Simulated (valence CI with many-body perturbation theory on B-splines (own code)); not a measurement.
Results of a calculation; reference values are marked as such.
## From CI to CI+MBPT in Lr⁵²⁺

Level of theory: relativistic CI+MBPT: five valence electrons over a frozen Dirac-Fock core [Kr] 4d10, radial functions for each j: 7 s, 7 p, 7 d, 7 f, 4 g, 2 h, with the one-electron correlation potential Σ1 (screened to all orders), the two-electron term Σ2, the three-electron term Σ3, Breit, model QED; selected single and double excitations, second order for the rest (own B-spline code, finite nucleus).

The last digits are not significant, and no measured levels were compared; by estimate large intervals hold to a few tenths of a per cent, small ones and those within an open d or f shell to about a per cent. Among the levels kept, up to 500 cm⁻¹ of a level comes from second order outside the variational space, and about a tenth of that is noise between levels of different J, which matters for small intervals. Only levels of the ground parity were solved; by the run's estimate the other parity begins above the list, which can be wrong where configurations are misplaced.

Each rung adds one term. CI alone is the Dirac-Coulomb CI over the frozen core; QED comes last and gives the full result, which names the levels. Energies are above (4f5/2^5) J=5/2 on the same rung, in cm⁻¹.

Levels are named by their leading jj configuration (3d3/2^4 stands for four electrons in 3d with j = 3/2), which in mixed levels can hold well under half, so a name can repeat and another be missing. Letters in brackets count levels of one name in rising energy.

```csv
Level,CI alone,+ Σ1,+ Σ2,+ Σ3,+ Breit,Full
(4f5/2^4 4f7/2) J=7/2 [a],179583,181069,184979,185416,178567,179343
(4f5/2^4 4f7/2) J=5/2 [a],192400,193888,197145,197396,191301,192072
(4f5/2^4 4f7/2) J=3/2 [a],199801,201296,204708,205023,199129,199899
(4f5/2^4 4f7/2) J=1/2,218517,220070,223311,223211,216592,217385
(4f5/2^4 4f7/2) J=15/2,234528,236047,240030,239690,223922,224686
(4f5/2^4 4f7/2) J=9/2 [a],236642,238256,241310,241647,231350,232168
(4f5/2^4 4f7/2) J=11/2 [a],251584,253182,255600,255987,244338,245139
(4f5/2^4 4f7/2) J=13/2,260309,261925,264157,264128,250201,251004
(4f5/2^4 4f7/2) J=7/2 [b],269908,271646,273321,273717,264550,265415
(4f5/2^4 4f7/2) J=9/2 [b],296274,298029,298282,298683,288401,289263
(4f5/2^4 4f7/2) J=5/2 [b],311452,313165,311680,313232,306316,307146
(4f5/2^4 4f7/2) J=11/2 [b],326904,328697,327749,328939,317497,318366
(4f5/2^4 4f7/2) J=3/2 [b],333898,335584,331880,334351,327668,328470
(4f5/2^3 4f7/2^2) J=9/2 [a],393076,395981,402807,403344,389730,391229
(4f5/2^3 4f7/2^2) J=5/2 [a],401147,404137,410879,411075,398911,400451
(4f5/2^3 4f7/2^2) J=15/2 [a],417868,420888,428703,428854,407526,409076
(4f5/2^3 4f7/2^2) J=3/2 [a],412942,415958,423062,423491,411102,412648
(4f5/2^3 4f7/2^2) J=11/2 [a],418587,421634,428450,428924,412008,413573
(4f5/2^3 4f7/2^2) J=7/2 [a],416306,419175,423804,424730,412384,413844
(4f5/2^3 4f7/2^2) J=1/2,417268,420228,426893,427035,415664,417176
(4f5/2^4 4f7/2) J=7/2 [c],427574,429582,425702,426988,419384,420316
(4f5/2^3 4f7/2^2) J=13/2 [a],428201,431268,437839,438174,419017,420587
(4f5/2^3 4f7/2^2) J=17/2 [a],437803,440822,448180,448364,424412,425948
(4f5/2^3 4f7/2^2) J=5/2 [b],442261,445166,449199,449760,437989,439458
(4f5/2^3 4f7/2^2) J=7/2 [b],447751,450807,456792,457346,442169,443720
(4f5/2^3 4f7/2^2) J=9/2 [b],453863,456900,461245,461880,446430,447969
(4f5/2^3 4f7/2^2) J=15/2 [b],466015,469100,474970,475040,452827,454384
(4f5/2^3 4f7/2^2) J=19/2,473753,476852,483443,483640,455369,456929
(4f5/2^3 4f7/2^2) J=21/2,477468,480535,487160,487552,456390,457933
(4f5/2^3 4f7/2^2) J=9/2 [c],463833,466933,472689,473165,456562,458130
(4f5/2^3 4f7/2^2) J=3/2 [b],461559,464561,468591,469058,456843,458353
```

(1) How does the ionisation energy move along the ladder, and which term matters most?

## Answers

(1) CI alone 2928.0, + Σ1 2931.9, + Σ2 2946.8, + Σ3 2946.9, + Breit 2945.1, + QED 2945.3 eV. The largest step is Σ2, 14.9 eV. NIST lists 2860 ± 150 eV (theoretical).

The calculation behind this needed 8.1 min of wall time on one thread of Arm Neoverse V1. The host was shared with other jobs.
